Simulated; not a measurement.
Results of a calculation; reference values are marked as such.
Problem. The mean radii <r> (bohr) of the occupied orbitals of an atom or ion are listed with their occupations. Code: a radial shooting solver on a logarithmic mesh with Libxc functionals. Model: Dirac Kohn-Sham, BLYP, spin-unpolarised, spherical densities, finite nucleus; Fermi nuclear charge, rms radius of each element as measured or else 0.836 A^(1/3) + 0.57 fm.

| orbital | occ. | <r> |
|---|---|---|
| 1s1/2 | 2 | 0.01457 |
| 2s1/2 | 2 | 0.06046 |
| 2p1/2 | 2 | 0.04921 |
| 2p3/2 | 4 | 0.05889 |
| 3s1/2 | 2 | 0.1561 |
| 3p1/2 | 2 | 0.1469 |
| 3p3/2 | 4 | 0.1638 |
| 3d3/2 | 4 | 0.1416 |
| 3d5/2 | 6 | 0.1466 |
| 4s1/2 | 2 | 0.3208 |
| 4p1/2 | 2 | 0.3168 |
| 4p3/2 | 4 | 0.3433 |
| 4d3/2 | 4 | 0.3318 |
| 4d5/2 | 4 | 0.3391 |

Name the element and its charge. Open shells, if any, fill j = l - 1/2 first.

Solution. Z = 88, radium, charge +44: Ra44+ in [Kr] 4d8. The 1s radius gives Z: for a bare nucleus <r> = (2 gamma + 1)/(2Z) with gamma = sqrt(1 - (Z/c)^2), 0.01439 bohr for Z = 88, and screening makes it slightly larger (0.01457 here). The occupations add up to 44, and the charge is Z minus that.

The calculation behind this took 0.09 s of wall time on one thread (processor not recorded).
